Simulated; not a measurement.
System: GaOBrH$_{2}$, charge 0, singlet. GaOBrH2 (SMILES [OH][GaH][Br]).
B3LYP-D3(BJ)/def2-TZVP minimum from the program:
```
Ga
O 1 1.7869
H 2 0.9630 1 114.06
H 1 1.5520 2 124.95 3 0.00
Br 1 2.2904 4 122.52 2 180.00
```
Charge 0, spin multiplicity 1.

Property: atomisation energy (electronic, to ground-state atoms), in kJ/mol. Radicals and triplets start from unrestricted determinants; spin-orbit coupling is neglected. Cores are frozen in correlated methods (noble-gas shells, and filled d and f shells in the p block). No relativity. CBS(X,Y): correlation extrapolated as X^-3, Hartree-Fock from the larger set (Q,5: extrapolated as (X+1)exp(-9√X)). A bracket is a step between two methods taken in the basis named. Double hybrids freeze cores in their MP2 part. Where a partner has so few electrons that a lower coupled-cluster level is exact, that level stands in. Spin-orbit terms, left out, reach several kcal/mol for Br and I, and more for heavier atoms.

CCSD(T)/CBS(cc-pVQZ,cc-pV5Z) + [CCSDT(Q) - CCSD(T)]/cc-pVTZ gives 1457.5 kJ/mol.

### Question
How far off this value is PBE/def2-TZVPD, in which direction, and how far these levels: r2SCAN/def2-TZVPD, B3LYP/def2-TZVPD, PBE0/def2-TZVPD, B2PLYP/def2-TZVPD, CCSD(T)/CBS(cc-pVQZ,cc-pV5Z)?

### Answer
PBE gives 1440.1 kJ/mol, 17.4 kJ/mol below it. Differences of the others: r2SCAN/def2-TZVPD -7.8; B3LYP/def2-TZVPD -62.8; PBE0/def2-TZVPD -47.5; B2PLYP/def2-TZVPD -48.6; CCSD(T)/CBS(cc-pVQZ,cc-pV5Z) -0.7 kJ/mol.
